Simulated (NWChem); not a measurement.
```csv
,SMILES,formula,geometry optimised at
A,[SiH2](OC)C,C2H8OSi,PBE0/def2-SVP
B,FC1=C[SiH2][SiH2]1,C2H5FSi2,PBE0/def2-SVP
C,[Si@H]1(F)C=C[SiH2]1,C2H5FSi2,PBE0/def2-SVP
D,C[SiH2]CO,C2H8OSi,PBE0/def2-SVP
```

**Question.** Rank by dipole moment, lowest first, as NWChem gives it at B3LYP/def2-TZVP. Flexible species stand in one conformer each, which need not be the lowest.

**Answer.** A (0.25 D), B (1.02 D), D (1.57 D), C (1.83 D)
